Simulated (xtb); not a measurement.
This triplet is an excited state, 1.00 eV above the relaxed singlet at the level composite: frozen-core CCSD(T) with HF/cc-pVQZ and the correlation energy extrapolated as X^-3 from cc-pVTZ and cc-pVQZ, plus CCSDT(Q) minus CCSD(T) in cc-pVDZ.

A geometry relaxed with GFN2-xTB (xtb 6.7.1), charge 0, multiplicity 3:

```xyz
3

Ge    -0.0006     0.5998     0.0000
H     -1.2811    -0.3012     0.0000
H      1.2817    -0.2986     0.0000
```

Task: Write the SMILES of this molecule.

Result: `[GeH2]`
